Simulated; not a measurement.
The numbers below are computed, except where a source is named.
All-electron atom: Lr in [Rn] 5f14 7s2 7p1.

Level of theory: scalar-relativistic Kohn-Sham, PBE, spin-polarised, spherical densities, point nucleus; open shells are filled with parallel spins first (spin-orbit coupling, left out, can overturn this in heavy ions); hard spherical wall at 1.5 bohr (a radial shooting solver on a logarithmic mesh with Libxc functionals).

Energy parts (hartree):
part                       energy
total                 -37452.7374
kinetic                47386.1702
electron-nucleus      -98610.8612
Hartree                14368.8368
exchange-correlation    -596.8832

Orbitals (lengths in bohr, moments of r in powers of bohr):
[
 {"orbital": "1s up", "occ.": "1", "eigenvalue (hartree)": "-5664.098", "<1/r>": "154.8", "<r>": "0.01138"},
 {"orbital": "1s down", "occ.": "1", "eigenvalue (hartree)": "-5664.087", "<1/r>": "154.8", "<r>": "0.01138"},
 {"orbital": "2s up", "occ.": "1", "eigenvalue (hartree)": "-1101.967", "<1/r>": "36.47", "<r>": "0.04776"},
 {"orbital": "2s down", "occ.": "1", "eigenvalue (hartree)": "-1101.961", "<1/r>": "36.47", "<r>": "0.04776"},
 {"orbital": "2p up", "occ.": "3", "eigenvalue (hartree)": "-867.7521", "<1/r>": "27.98", "<r>": "0.04634"},
 {"orbital": "2p down", "occ.": "3", "eigenvalue (hartree)": "-867.7434", "<1/r>": "27.98", "<r>": "0.04634"},
 {"orbital": "3s up", "occ.": "1", "eigenvalue (hartree)": "-282.2774", "<1/r>": "13.21", "<r>": "0.1239"},
 {"orbital": "3s down", "occ.": "1", "eigenvalue (hartree)": "-282.2705", "<1/r>": "13.21", "<r>": "0.1239"},
 {"orbital": "3p up", "occ.": "3", "eigenvalue (hartree)": "-219.0009", "<1/r>": "10.89", "<r>": "0.1312"},
 {"orbital": "3p down", "occ.": "3", "eigenvalue (hartree)": "-218.9936", "<1/r>": "10.89", "<r>": "0.1312"},
 {"orbital": "3d up", "occ.": "5", "eigenvalue (hartree)": "-174.2138", "<1/r>": "9.945", "<r>": "0.1202"},
 {"orbital": "3d down", "occ.": "5", "eigenvalue (hartree)": "-174.2067", "<1/r>": "9.945", "<r>": "0.1202"},
 {"orbital": "4s up", "occ.": "1", "eigenvalue (hartree)": "-71.35674", "<1/r>": "5.771", "<r>": "0.2659"},
 {"orbital": "4s down", "occ.": "1", "eigenvalue (hartree)": "-71.34670", "<1/r>": "5.771", "<r>": "0.2659"},
 {"orbital": "4p up", "occ.": "3", "eigenvalue (hartree)": "-50.91087", "<1/r>": "4.868", "<r>": "0.2928"},
 {"orbital": "4p down", "occ.": "3", "eigenvalue (hartree)": "-50.90039", "<1/r>": "4.868", "<r>": "0.2928"},
 {"orbital": "4d up", "occ.": "5", "eigenvalue (hartree)": "-33.88300", "<1/r>": "4.377", "<r>": "0.3030"},
 {"orbital": "4d down", "occ.": "5", "eigenvalue (hartree)": "-33.87187", "<1/r>": "4.377", "<r>": "0.3029"},
 {"orbital": "4f up", "occ.": "7", "eigenvalue (hartree)": "-16.93436", "<1/r>": "4.027", "<r>": "0.2927"},
 {"orbital": "4f down", "occ.": "7", "eigenvalue (hartree)": "-16.92353", "<1/r>": "4.028", "<r>": "0.2926"},
 {"orbital": "5s up", "occ.": "1", "eigenvalue (hartree)": "-12.16430", "<1/r>": "2.630", "<r>": "0.5454"},
 {"orbital": "5s down", "occ.": "1", "eigenvalue (hartree)": "-12.14820", "<1/r>": "2.629", "<r>": "0.5454"},
 {"orbital": "5p up", "occ.": "3", "eigenvalue (hartree)": "-5.84006", "<1/r>": "2.174", "<r>": "0.6297"},
 {"orbital": "5p down", "occ.": "3", "eigenvalue (hartree)": "-5.82550", "<1/r>": "2.174", "<r>": "0.6296"},
 {"orbital": "5d up", "occ.": "5", "eigenvalue (hartree)": "-0.19175", "<1/r>": "1.825", "<r>": "0.7188"},
 {"orbital": "5d down", "occ.": "5", "eigenvalue (hartree)": "-0.17623", "<1/r>": "1.825", "<r>": "0.7186"},
 {"orbital": "5f up", "occ.": "7", "eigenvalue (hartree)": "5.26179", "<1/r>": "1.513", "<r>": "0.8172"},
 {"orbital": "5f down", "occ.": "7", "eigenvalue (hartree)": "5.27923", "<1/r>": "1.513", "<r>": "0.8169"},
 {"orbital": "6s up", "occ.": "1", "eigenvalue (hartree)": "3.38518", "<1/r>": "1.469", "<r>": "0.9346"},
 {"orbital": "6s down", "occ.": "1", "eigenvalue (hartree)": "3.40652", "<1/r>": "1.468", "<r>": "0.9346"},
 {"orbital": "6p up", "occ.": "3", "eigenvalue (hartree)": "6.36613", "<1/r>": "1.477", "<r>": "0.9484"},
 {"orbital": "6p down", "occ.": "3", "eigenvalue (hartree)": "6.38684", "<1/r>": "1.477", "<r>": "0.9483"},
 {"orbital": "6d up", "occ.": "0", "eigenvalue (hartree)": "9.98488", "<1/r>": "1.555", "<r>": "0.9261"},
 {"orbital": "6d down", "occ.": "0", "eigenvalue (hartree)": "10.00594", "<1/r>": "1.555", "<r>": "0.9258"},
 {"orbital": "6f up", "occ.": "0", "eigenvalue (hartree)": "14.34368", "<1/r>": "1.649", "<r>": "0.8696"},
 {"orbital": "6f down", "occ.": "0", "eigenvalue (hartree)": "14.36629", "<1/r>": "1.650", "<r>": "0.8693"},
 {"orbital": "7s up", "occ.": "1", "eigenvalue (hartree)": "17.49520", "<1/r>": "1.750", "<r>": "0.9104"},
 {"orbital": "7s down", "occ.": "1", "eigenvalue (hartree)": "17.53638", "<1/r>": "1.751", "<r>": "0.9100"},
 {"orbital": "7p up", "occ.": "1", "eigenvalue (hartree)": "21.65117", "<1/r>": "1.762", "<r>": "0.8955"},
 {"orbital": "7p down", "occ.": "0", "eigenvalue (hartree)": "21.69540", "<1/r>": "1.761", "<r>": "0.8956"}
]

The highest occupied level is 7p up at 589.16 eV. The configuration is held as typed, so some empty levels lie below it. The density falls to 0.001 e/bohr^3 at r = 1.49 bohr. Summed over all electrons, <r^2> = 33.67 bohr^2, which gives a Langevin (diamagnetic) susceptibility term of -26.7 x 10^-6 cm^3/mol.

The calculation behind this needed 0.46 s on one thread (processor not recorded).
